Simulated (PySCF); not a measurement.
Screening by computed properties: pick the candidate that meets the target.

Species are written as SMILES; each is one conformer at its optimised geometry, gas phase, non-relativistic unless stated; the electronic structure was computed with PySCF and density fitting.

Dipoles, sizes and rotational constants follow the conformer. The torsions of the flexible species, by atom-mapped SMILES:
- `[CH:1]#[C:2][CH2:3][P@@:4]([CH3:5])(=[O:6])[N:7]([CH3:8])[CH2:9][CH3:10]`: C2–C3–P4–C5 57°, C3–P4–N7–C8 56°, P4–N7–C9–C10 90°
- `[CH3:1][C:2]#[C:3][P@:4]([CH3:5])(=[S:6])[N:7]([CH3:8])[CH3:9]`: C3–P4–N7–C8 -45°
- `[CH3:1][C:2]#[C:3][Si@@H:4]([OH:5])[c:6]1[cH:7][cH:8][o:9][cH:10]1`: C3–Si4–C6–C7 45°, H–O5–Si4–C3 -57°
- `[N:1]#[C:2][CH2:3][CH2:4][P@@H:5](=[S:6])[c:7]1[cH:8][cH:9][s:10][cH:11]1`: C2–C3–C4–P5 64°, C3–C4–P5–S6 53°, C4–P5–C7–C8 -95°
- `[CH3:1][S@+:2]([CH2:3][F:4])[C@H:5]([F:6])[CH2:7][F:8]`: C1–S2–C3–F4 -168°, C1–S2–C5–F6 48°, S2–C5–C7–F8 -14°
- `[CH2:1]=[C:2]([CH3:3])[S:4][C@H:5]([CH3:6])[CH2:7][F:8]`: C1–C2–S4–C5 -3°, C2–S4–C5–C6 -157°, S4–C5–C7–F8 -170°

**Question.** Wanted: HOMO energy above -6.5 eV (PBE0/pcSseg-1) and smallest rotational constant below 0.75 GHz (GFN2-xTB), at GFN2-xTB geometries. Which candidate meets both?
A. `CC#C[Si@@H](O)C1=COC=C1`
B. `C#CC[P@@](C)(=O)N(C)CC`
C. `C[S@+](CF)[C@H](F)CF`
D. `C(C)#C[P@@](=S)(C)N(C)C`
E. `N#CCC[P@@H](=S)C1=CSC=C1`

**Answer.** D. Computed values:
```
                 species  HOMO energy  smallest rotational constant
    C[S@+](CF)[C@H](F)CF    -14.53 eV                     1.080 GHz
N#CCC[P@@H](=S)C1=CSC=C1     -6.93 eV                     0.345 GHz
  C#CC[P@@](C)(=O)N(C)CC     -6.71 eV                     0.795 GHz
 CC#C[Si@@H](O)C1=COC=C1     -6.60 eV                     0.505 GHz
 C(C)#C[P@@](=S)(C)N(C)C     -6.36 eV                     0.711 GHz
```

**Question.** Wanted: dipole moment below 2 D (PBE0/pcSseg-1) and HOMO–LUMO gap above 6.5 eV (PBE0/pcSseg-1), at GFN2-xTB geometries. Which candidate meets both?
A. `CC#C[Si@@H](O)c1ccoc1`
B. `N#CCC[P@@H](=S)c1ccsc1`
C. `C=C(C)S[C@H](C)CF`
D. `N(C)(C)[P@@](C)(=S)C#CC`
E. `C#CC[P@@](C)(=O)N(C)CC`

**Answer.** C. Computed values:
| species | dipole moment | HOMO–LUMO gap |
| --- | --- | --- |
| C=C(C)S[C@H](C)CF | 1.13 D | 6.70 eV |
| CC#C[Si@@H](O)c1ccoc1 | 2.60 D | 6.57 eV |
| C#CC[P@@](C)(=O)N(C)CC | 3.60 D | 7.45 eV |
| N(C)(C)[P@@](C)(=S)C#CC | 5.16 D | 6.35 eV |
| N#CCC[P@@H](=S)c1ccsc1 | 5.50 D | 5.62 eV |

Cost: 6 timed runs behind this (PBE0/pcSseg-1 NMR shielding; inputs of 16 to 24 atoms) took 26 s to 3.1 min of wall time each (median 94 s), on one thread of Arm Neoverse N1 or Arm Neoverse V1 (where recorded). Some hosts were shared, so the times are rough.
